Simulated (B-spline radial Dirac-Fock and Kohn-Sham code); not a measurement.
# K emission of Rn⁵⁺

System: Rn⁵⁺, configuration [Xe] 4f14 5d10 6s2 6p1.

Level of theory: independent-particle rates on relativistic LDA orbitals of the hole state (multipoles up to L = 3, Coulomb Auger matrix elements, transition energies from Dirac-Fock); a radial atomic solver.

| line | multipole | energy (eV) | width (meV) | share (%) |
| --- | --- | --- | --- | --- |
| K-L1 | M1 | 80337.3 | 48.2 | 0.0698 |
| Kα2 (K-L2) | E1 | 81062.1 | 20400 | 29.6 |
| Kα1 (K-L3) | E1 | 83781.1 | 33700 | 48.9 |
| K-M1 | M1 | 93909.5 | 15.3 | 0.0222 |
| Kβ3 (K-M2) | E1 | 94235.0 | 3760 | 5.45 |
| Kβ1 (K-M3) | E1 | 94855.9 | 7370 | 10.7 |
| Kβ5'' (K-M4) | E2 | 95378.0 | 116 | 0.167 |
| Kβ5' (K-M5) | E2 | 95505.9 | 137 | 0.198 |
| Kβ2'' (K-N2) | E1 | 97438.2 | 917 | 1.33 |
| Kβ2' (K-N3) | E1 | 97595.5 | 1830 | 2.65 |
| K-N4 | E2 | 97827.9 | 32.1 | 0.0465 |
| K-N5 | E2 | 97857.2 | 38.0 | 0.0550 |
| K-O2 | E1 | 98232.2 | 199 | 0.288 |
| K-O3 | E1 | 98264.9 | 394 | 0.570 |
| K-P3 | E1 | 98400.7 | 13.1 | 0.0189 |

The listed lines hold 100.0 % of the radiative rate. The radiative width is 69.1 eV in the length form and 70.6 eV in the velocity form; the two differ because the transition energies are not eigenvalue differences of the potential that gave the orbitals. Kα2/Kα1 is 0.605 and Kβ/Kα is 0.274.

Values without a named source are computed, but for edge energies of neutral atoms, which are taken from tables.
